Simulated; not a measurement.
Reactions of CH6ClSbSi, SMILES `C[SiH](Cl)[SbH2]`.

Calculated with an electronic-structure code (gas phase, PBE0-D4/def2-TZVP geometries, no zero-point term in ΔE). CCSD(T)/CBS is the MP2 limit (def2-TZVPP, def2-QZVPP) plus CCSD(T) − MP2 in def2-TZVPP, frozen cores. This one scheme is used for every species, atoms too. Functionals use def2-TZVPP. No spin–orbit coupling; open shells (•) take unrestricted orbitals. Spin–orbit coupling would lower the free atoms: a little for C, Cl, Si. Elements past krypton have def2 core potentials. For Sb outer-core shells are correlated without core-valence functions, so the limit isn't a true one: a few kJ/mol of doubt a bond, and 10 to 20 or more in all where bonds break to atoms. Scalar relativity is left out up to krypton. Each species was taken in one conformer, which may not be the lowest.

| reaction | HF/CBS(def2) (kcal/mol) | ωB97X-V (kcal/mol) | CCSD(T)/CBS(def2) (kcal/mol) |
| --- | --- | --- | --- |
| `C[SiH](Cl)[SbH2]` + `CC` → `C[CH2][SbH2]` + `C[SiH2]Cl` | 13.8 | 14.9 | 14.8 |
| `C[SiH](Cl)[SbH2]` + H₂O → `C[SiH](O)[SbH2]` + HCl | 1.6 | 3.3 | 4.2 |
| `C[SiH](Cl)[SbH2]` + H₂ → `[SbH3]` + `C[SiH2]Cl` | -5.1 | 1.9 | 4.5 |
| `C[SiH](Cl)[SbH2]` + `NC=O` → `O=C[NH][SbH2]` + `C[SiH2]Cl` | 6.7 | 8.2 | 8.7 |
| `C[SiH](Cl)[SbH2]` → C• + Cl• + 6 H• + Sb• + Si• | 539.6 | 744.8 | 739.6 |
| `C[SiH](Cl)[SbH2]` → `[Cl][SbH2]` + `C[SiH]` | 66.4 | 75.8 | 74.9 |
| `C[SiH](Cl)[SbH2]` → `[CH2]` (triplet) + `Cl[SiH2][SbH2]` | 79.6 | 118.5 | 116.6 |
| `C[SiH](Cl)[SbH2]` + `N[SiH](O)F` → `N[SiH](F)[O][SbH2]` + `C[SiH2]Cl` | 1.0 | 4.4 | 6.0 |
| `C[SiH](Cl)[SbH2]` + H₂ → `Cl[SiH2][SbH2]` + CH₄ | -9.9 | -4.5 | -3.7 |
| `C[SiH](Cl)[SbH2]` + `[SH][Zn][SH]` → `C[S][Zn][SH]` + `Cl[SiH2][SbH2]` | 17.5 | 18.2 | 18.7 |

Largest T1 diagnostic: 0.017, for `O=C[NH][SbH2]`.

Wall times of runs on species here (2 to 11 atoms): PBE0-D4/def2-TZVPP single point (20 runs), 0.05 to 5 s each on 2 to 4 threads; CCSD(T)/def2-TZVPP single point (18 runs), 0.1 s to 5.7 min each on 2 to 4 threads, plus one NVIDIA H100 GPU for one of the runs; PBE0-D4/def2-TZVP relaxation (20 runs), 0.15 to 73 s each on 2 to 4 threads; PBE0-D4/def2-TZVP vibrational analysis (19 runs), 0.15 s to 3.2 min each on 2 to 4 threads. They ran on various AMD EPYC and Arm Neoverse processors (where recorded). Some hosts and some GPUs were shared with other jobs. The program was a development build.
